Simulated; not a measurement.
The numbers below are computed, except where a source is named.
Q: Lr XIX, configuration [Hg] 5f5. Level of theory: scalar-relativistic Kohn-Sham, PBE, spin-polarised, spherical densities, finite nucleus; open shells are filled with parallel spins first (spin-orbit coupling, left out, can overturn this in heavy ions); Fermi nuclear charge, rms radius 5.95 fm (estimated from 0.836 A^(1/3) + 0.57 fm) (a radial shooting solver on a logarithmic mesh with Libxc functionals). Some entries of the table are withheld. Estimate them.

orbital  occ.  eigenvalue (eV)  r(max) (bohr)  <r> (bohr)
1s down     1        -154142.2       0.006493     0.01143
1s up       1        -154142.2       0.006493     0.01143
2s up       1        -30478.60        0.04015     0.04791
2s down     1        -30478.56        0.04015     0.04791
2p up       3        -24224.84        0.03566     0.04634
2p down     3        -24224.79        0.03566     0.04634
3s up       1        -8255.840         0.1147      0.1241
3s down     1        -8254.542         0.1147      0.1241
3p up       3        -6562.397         0.1206      0.1311
3p down     3        -6560.994         0.1206      0.1311
3d up       5        -5344.047        0.09921      0.1201
3d down     5        -5342.928        0.09920      0.1201
4s up       1        -2519.273         0.2542      0.2655
4s down     1        -2518.485         0.2542      0.2656
4p up       3        -1967.868         0.2774      0.2913
4p down     3        -1967.214         0.2775      0.2912
4d up       5        -1503.137         0.2797      0.3005
4d down     5        -1502.382         0.2798      0.3005
4f up       7        -1043.706         0.2378      0.2885
4f down     7        -1042.480         0.2379      0.2884
5s up       1        -878.8986         0.5122      0.5299
5s down     1        -875.1134         0.5114      0.5289
5p up       3        -696.4781         0.5740      0.5974
5p down     3        -691.8251         0.5730      0.5962
5d up       5        -528.6755         0.6304      0.6668
5d down     5        -523.5510         0.6290      0.6658
6s up       1        -398.6734            (1)      0.9958
6s down     1        -394.3240            (2)       1.000
5f up       5        -366.4461         0.7003      0.7677
5f down     0        -361.2043         0.6987      0.7686

A: 
(1) 6s up r(max) (bohr): 0.9797
(2) 6s down r(max) (bohr): 0.9814

Run time: the run behind this needed 0.33 s (wall time) on one thread (processor not recorded).
